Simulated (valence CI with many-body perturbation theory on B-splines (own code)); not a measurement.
Valence orbitals of Lv¹²⁺

Calculated by configuration interaction combined with many-body perturbation theory (CI+MBPT): four valence electrons over a frozen Dirac-Fock core [Rn] 5f14, a basis of 7 s, 7 p, 8 d, 6 f, 4 g, 1 h functions for each j, with the one-electron correlation potential Σ1 (screened to all orders), the two-electron term Σ2, the three-electron term Σ3, Breit, model QED; selected single and double excitations, second order for the rest, scaled by the run's own slope (own B-spline code, finite nucleus).

No measured spectrum was set against this ion. As an estimate, terms of the open shell hold to 2 to 4 % of their energy, and close levels can change places. Excitations out of the core, of the other parity, are not computed and may begin above about 46.6 eV (a cautious bound); beyond it only levels of the ground parity were kept, without lifetimes. The start configuration was taken from a lighter ion of the sequence.

These are the spectroscopic orbitals of the CI (the correlating ones are not listed), shaped by the core and the other valence electrons. h is the expectation value of the core's Dirac-Fock operator, without the valence repulsion; Σ1 is computed up to l = 3 at one energy for each symmetry, that of its lowest orbital but kept below the first core excitation, so for empty shells it is not the orbital's own correlation shift; Breit and QED include the response of the core.

| Orbital | h (hartree) | Σ1 (cm⁻¹) | Breit (cm⁻¹) | QED (cm⁻¹) | ⟨r⟩ (bohr) |
| --- | --- | --- | --- | --- | --- |
| 7s1/2 | -8.2624 | -15711 | 1549 | 1319 | 1.579 |
| 8s1/2 | -5.124 | -5031 | 689 | 571 | 2.587 |
| 9s1/2 | -3.5193 | -2465 | 379 | 317 | 3.794 |
| 7p1/2 | -7.5302 | -14717 | 2247 | 226 | 1.696 |
| 8p1/2 | -4.7653 | -5181 | 1079 | 110 | 2.733 |
| 9p1/2 | -3.3101 | -2591 | 587 | 62.6 | 3.990 |
| 7p3/2 | -6.6112 | -8518 | 620 | 213 | 1.958 |
| 8p3/2 | -4.3058 | -3564 | 330 | 114 | 3.040 |
| 9p3/2 | -3.0429 | -1907 | 251 | 67.3 | 4.355 |
| 6d3/2 | -9.5935 | -18023 | 1201 | -332 | 1.191 |
| 7d3/2 | -5.5934 | -5590 | 491 | -82.8 | 2.207 |
| 8d3/2 | -3.7578 | -2644 | 267 | -41.1 | 3.395 |
| 6d5/2 | -9.2913 | -14915 | 484 | -189 | 1.240 |
| 7d5/2 | -5.4577 | -5324 | 240 | -39.3 | 2.268 |
| 8d5/2 | -3.684 | -2602 | 143 | -18.9 | 3.469 |
| 6f5/2 | -6.6603 | -17520 | -78.8 | -182 | 1.609 |
| 7f5/2 | -4.2894 | -5896 | -13.5 | -81.0 | 2.767 |
| 6f7/2 | -6.607 | -15415 | -278 | -144 | 1.628 |
| 7f7/2 | -4.259 | -5318 | -109 | -62.6 | 2.792 |
| 5g7/2 | -6.438 |  | -1312 | -292 | 1.167 |
| 5g9/2 | -6.4246 |  | -1476 | -267 | 1.178 |

Among the shells of the start configuration 6d4, Σ1 is largest in size for 6d3/2, where it is 0.86 % of h.

Lowest root of each symmetry, sizes in configuration state functions:

```tsv
J	Parity	Roots	Reference	Variational	Second order	Change by selected CI (cm⁻¹)	Change by second order (cm⁻¹)
0	even	10	43	14130	137234	-6842	-3
1	even	13	94	26672	345288	-5647	-7
2	even	22	144	32000	592297	-6432	-16
3	even	16	145	31994	619372	-6784	-18
4	even	16	139	31994	683779	-6627	-16
5	even	7	102	29043	541908	-6037	-14
6	even	4	70	23218	419023	-6184	-14
0	odd	10	37	18961	137842	-5867	-5
1	odd	27	103	31999	446287	-6491	-15
2	odd	38	140	31998	709031	-5722	-39
3	odd	36	141	31994	798785	-4946	-60
4	odd	30	116	31993	734961	-5887	-86
5	odd	20	80	31997	682997	-6128	-70
6	odd	12	45	31991	512212	-7032	-57
7	odd	5	20	30055	334560	-7243	-16
8	odd	2	7	13820	200784	-7269	-17
9	odd	1	1	7916	110785	-8313	-17
```

The run behind this needed 5.6 min of wall time on one thread of Intel Xeon at 2.3 GHz. The host was shared, so the time is rough.
